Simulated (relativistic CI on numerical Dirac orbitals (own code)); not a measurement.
# Energy levels of Fl³⁹⁺

Calculated at this level of theory: Dirac-Coulomb-Breit CI, orbitals from a KLI potential per configuration, QED by a radiative potential, unscaled Slater integrals (own radial code, finite nucleus).

Configurations in the expansion (outside the closed core [Kr] 4d10): 4f14 5s2 5p6 5d7, 4f14 5s2 5p6 5d6 5f, 4f14 5s2 5p5 5d8, 4f14 5s2 5p6 5d6 5g, 4f14 5s2 5p6 5d6 6s, 4f14 5s2 5p5 5d7 5f, 4f14 5s 5p6 5d8, 4f14 5s2 5p6 5d5 5f 6s, 4f14 5s2 5p6 5d6 6p, 4f14 5s2 5p5 5d7 5g, 4f14 5s 5p6 5d7 5f, 4f14 5s2 5p6 5d5 6s 6p, 4f14 5s2 5p6 5d6 6d, 4f14 5s2 5p5 5d7 6s, 4f14 5s2 5p6 5d6 7s, 4f13 5s2 5p6 5d8, 4f14 5s2 5p6 5d5 6s2, 4f14 5s2 5p6 5d4 5f 6s2, 4f14 5s2 5p6 5d4 5g 6s2, 4f14 5s2 5p5 5d5 5f 6s2, 4f14 5p6 5d9, 4f14 5p5 5d10, 4f14 5p5 5d9 5f, 4f14 5p6 5d8 6s, 4f14 5p5 5d9 6s, 4f14 5p5 5d8 5f 6s. Double excitations out of closed p, d and f shells are left out; levels of such configurations are missing from the list, as are those of other unlisted configurations, and high levels can miss mixing partners. These lack a partner that the ground configuration has and come out too high: 4f14 5s2 5p5 5d7 5g, 4f13 5s2 5p6 5d8.

The lowest level is 4f14 5s2 5p6 5d7 4F_9/2, with 53 % of that term; Hund's rules for 4f14 5s2 5p6 5d7 give 4F with J = 9/2, in agreement.

```
No.        Configuration  Term     J  E (cm⁻¹)   %  Landé g        jj configuration (%)
  1     4f14 5s2 5p6 5d7    4F   9/2         0  53    1.212                5d5/2^3 (99)
  2     4f14 5s2 5p6 5d7    2P   3/2     35291  49    1.209                5d5/2^3 (99)
  3     4f14 5s2 5p6 5d7    2D   5/2     61127  51    1.213                5d5/2^3 (98)
  4     4f14 5s2 5p6 5d7    4F   7/2    335942  82    1.177        5d3/2^3 5d5/2^4 (99)
  5     4f14 5s2 5p6 5d7    4F   9/2    354778  39    1.119        5d3/2^3 5d5/2^4 (99)
  6     4f14 5s2 5p6 5d7    4P   3/2    363899  38    1.054        5d3/2^3 5d5/2^4 (99)
  7     4f14 5s2 5p6 5d7    4P   5/2    368282  57    1.377        5d3/2^3 5d5/2^4 (99)
  8     4f14 5s2 5p6 5d7    2P   1/2    373394  50    1.652        5d3/2^3 5d5/2^4 (99)
  9     4f14 5s2 5p6 5d7    2H  11/2    378600  99    1.087        5d3/2^3 5d5/2^4 (99)
 10     4f14 5s2 5p6 5d7    2F   7/2    398496  60    1.047        5d3/2^3 5d5/2^4 (99)
 11     4f14 5s2 5p6 5d7    2F   5/2    406500  56    1.021        5d3/2^3 5d5/2^4 (99)
 12     4f14 5s2 5p6 5d7    2D   3/2    464134  88    0.813        5d3/2^3 5d5/2^4 (99)
 13     4f14 5s2 5p6 5d7    4F   5/2    693313  68    1.085        5d3/2^2 5d5/2^5 (99)
 14     4f14 5s2 5p6 5d7    4P   3/2    703690  37    1.141        5d3/2^2 5d5/2^5 (99)
 15     4f14 5s2 5p6 5d7    2H   9/2    719426  55    1.009        5d3/2^2 5d5/2^5 (99)
 16     4f14 5s2 5p6 5d7    4P   1/2    720625  50    1.677        5d3/2^2 5d5/2^5 (99)
 17     4f14 5s2 5p6 5d7    2G   7/2    725585  47    1.033        5d3/2^2 5d5/2^5 (99)
 18     4f14 5s2 5p6 5d7    2D   5/2    794930  65    1.169        5d3/2^2 5d5/2^5 (99)
 19     4f14 5s2 5p6 5d7    2D   3/2   1072927  50    0.826          5d3/2 5d5/2^6 (99)
 20           5d6(3F) 5f   4G°   9/2   1715204  20    1.108          5d5/2^2 5f5/2 (92)
 21           5d6(3F) 5f   4F°   7/2   1728131  18    1.177          5d5/2^2 5f5/2 (89)
 22           5d6(3F) 5f   4H°  11/2   1736246  21    1.129          5d5/2^2 5f5/2 (93)
 23           5d6(3P) 5f   4F°   5/2   1742257  17    1.189          5d5/2^2 5f5/2 (87)
 24           5d6(3P) 5f   4D°   1/2   1745146  47    0.472          5d5/2^2 5f5/2 (85)
 25           5d6(3P) 5f   4D°   3/2   1749015  27    0.984          5d5/2^2 5f5/2 (94)
 26          5p5 5d8(3F)   4G°  11/2   1756870  81    1.243        5p3/2^3 5d5/2^4 (91)
 27           5d6(3F) 5f   4P°   3/2   1757689  18    1.491          5d5/2^2 5f5/2 (87)
 28           5d6(1D) 5f   2F°   5/2   1759133  20    1.079          5d5/2^2 5f5/2 (93)
 29           5d6(3F) 5f   2I°  13/2   1762978  21    1.101          5d5/2^2 5f5/2 (93)
 30          5p5 5d8(3F)   4F°   9/2   1770193  36    1.190        5p3/2^3 5d5/2^4 (63)
 31          5p5 5d8(1D)   2D°   5/2   1771544  41    1.207        5p3/2^3 5d5/2^4 (74)
 32           5d6(1D) 5f   2H°   9/2   1777102  22    1.056          5d5/2^2 5f5/2 (96)
 33          5p5 5d8(1D)   2P°   1/2   1782295  28    1.084        5p3/2^3 5d5/2^4 (52)
 34          5p5 5d8(1D)   2F°   7/2   1783257  23    1.163        5p3/2^3 5d5/2^4 (46)
 35          5p5 5d8(1D)   2F°   7/2   1786826  20    1.127          5d5/2^2 5f5/2 (56)
 36           5d6(3F) 5f   2F°   7/2   1827086  19    1.169          5d5/2^2 5f7/2 (62)
 37           5d6(3F) 5f   4H°  13/2   1831769  37    1.165          5d5/2^2 5f7/2 (92)
 38           5d6(3P) 5f   2D°   3/2   1834028  23    1.089          5d5/2^2 5f7/2 (61)
 39           5d6(1S) 5f   2F°   5/2   1835334  31    0.918          5d5/2^2 5f5/2 (89)
 40           5d6(3F) 5f   4I°  15/2   1842655  43    1.186          5d5/2^2 5f7/2 (99)
 41           5d6(3P) 5f   4G°  11/2   1869645  37    1.191          5d5/2^2 5f7/2 (94)
 42           5d6(3P) 5f   4F°   9/2   1873945  32    1.189          5d5/2^2 5f7/2 (96)
 43          5p5 5d8(3F)   2D°   5/2   1875102  36    1.185        5p3/2^3 5d5/2^4 (65)
 44          5p5 5d8(3P)   4D°   7/2   1880292  21    1.278        5p3/2^3 5d5/2^4 (43)
 45          5p5 5d8(1S)   2P°   3/2   1887894  50    1.263        5p3/2^3 5d5/2^4 (86)
 46  4f14 5s2 5p6 5d6 5f   2G°   9/2   1901038  17    1.195          5d5/2^2 5f7/2 (58)
 47           5d6(3F) 5f   4G°  11/2   1918020  18    1.128          5d5/2^2 5f7/2 (67)
 48           5d6(3P) 5f   4D°   3/2   1926133  27    1.167          5d5/2^2 5f7/2 (41)
 49           5d6(3F) 5f   4P°   1/2   1931222  26    1.310          5d5/2^2 5f7/2 (53)
 50           5d6(1D) 5f   2F°   5/2   1939795  22    1.068          5d5/2^2 5f7/2 (57)
 51           5d6(1S) 5f   2F°   7/2   1948265  29    1.165          5d5/2^2 5f7/2 (95)
 52           5d6(1G) 5f   2D°   3/2   1953955  19    1.344          5d5/2^2 5f7/2 (62)
 53           5d6(1G) 5f   2F°   5/2   1964639  20    1.109          5d5/2^2 5f7/2 (63)
 54           5d6(3P) 5f   4F°   7/2   1970989  21    1.097          5d5/2^2 5f7/2 (65)
 55           5d6(5D) 5f   6G°   7/2   2037292  29    1.036  5d3/2^3 5d5/2^3 5f5/2 (94)
 56           5d6(5D) 5f   6F°   5/2   2045506  22    1.122  5d3/2^3 5d5/2^3 5f5/2 (88)
 57           5d6(3H) 5f   4I°   9/2   2046555  22    1.045  5d3/2^3 5d5/2^3 5f5/2 (95)
 58           5d6(5D) 5f   6D°   3/2   2052237  22    1.280  5d3/2^3 5d5/2^3 5f5/2 (92)
 59           5d6(5D) 5f   6D°   1/2   2053482  43    2.239  5d3/2^3 5d5/2^3 5f5/2 (95)
 60           5d6(3G) 5f   4I°  11/2   2061166  31    1.056  5d3/2^3 5d5/2^3 5f5/2 (94)
 61           5d6(3P) 5f   4F°   3/2   2063736  32    0.631  5d3/2^3 5d5/2^3 5f5/2 (90)
 62  4f14 5s2 5p6 5d6 5f   4H°   7/2   2064818  21    1.111  5d3/2^3 5d5/2^3 5f5/2 (93)
 63           5d6(5D) 5f   4F°   9/2   2068071  21    1.122  5d3/2^3 5d5/2^3 5f5/2 (95)
 64  4f14 5s2 5p6 5d6 5f   4D°   5/2   2074080  23    1.340  5d3/2^3 5d5/2^3 5f5/2 (95)
 65           5d6(3H) 5f   4K°  13/2   2074095  22    1.060  5d3/2^3 5d5/2^3 5f5/2 (95)
 66           5d6(3H) 5f   4G°  11/2   2076588  25    1.079  5d3/2^3 5d5/2^3 5f5/2 (96)
 67           5d6(3D) 5f   4H°   7/2   2081117  16    1.092  5d3/2^3 5d5/2^3 5f5/2 (89)
 68           5d6(3P) 5f   4D°   1/2   2086001  33    0.781  5d3/2^3 5d5/2^3 5f5/2 (79)
 69           5d6(3H) 5f   4K°  15/2   2086687  31    1.037  5d3/2^3 5d5/2^3 5f5/2 (97)
 70           5d6(3G) 5f   4H°  13/2   2090325  26    1.084  5d3/2^3 5d5/2^3 5f5/2 (94)
```

Energies count from the lowest computed level; ° marks odd parity. Percentages are summed over parent terms; the parents shown are those of the largest component, closed shells are left out there. Filled j subshells are mostly left out of the jj labels.

The mean weight of the leading LS term, summed over parents, in these 70 levels is 36 %, and that of the leading jj configuration (from the same eigenvectors) 86 %, so jj coupling describes them better and the LS labels are nominal.

At this charge energies of transitions that change n are usually good to better than 1 %, and those within a shell (Δn = 0) to a few per cent. Terms inside the open d or f shell come out 10 to 20 % too wide with unscaled integrals.

LS names give the leading component of a level, which can be under half, so a name can repeat, a term be missing and a line seem to break the LS rules.

Cost: the calculation behind this took 15 s on one thread of Arm Neoverse V1. The host was shared with other jobs.
